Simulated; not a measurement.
Kinetic energies: the exact non-interacting value of the Kohn-Sham orbitals and orbital-free approximations, as 100 (|E| - |E exact|)/|E exact|, negative where the magnitude is too small. Species: N3+ [He] 2s2; No+ [Rn] 5f14 7s1; Te4+ [Kr] 4d10 5s2; V21+ [He]. Calculated with a radial shooting solver on a logarithmic mesh with Libxc functionals: non-relativistic Kohn-Sham, LDA (Slater exchange, Perdew-Wang correlation), spin-polarised, spherical densities, point nucleus. Every spin shell is full or empty, so the densities are truly spherical. Functionals are evaluated on that one density, not self-consistently.

functional           N3+      No+     Te4+     V21+
exact (hartree)  50.5257  32774.9  6601.76  512.787
Thomas-Fermi      -10.62    -4.26    -5.24    -8.39
von Weizsacker    -10.19   -67.41   -58.98    0.00
TF + vW/5          +7.34    +2.26    +2.97   +11.61
LC94               -0.61    +0.04    +0.06    +2.22
revAPBEK           +0.20    +0.17    +0.29    +2.96
Thakkar            -0.41    -0.84    -0.59    +2.42
Pearson            -4.73    -0.76    -0.91    -2.35
Ernzerhof          +1.32    -0.45    -0.41    +6.65

Timing: 4 timed runs behind this took 0.08 to 0.5 s of wall time each, on one thread (processor not recorded).
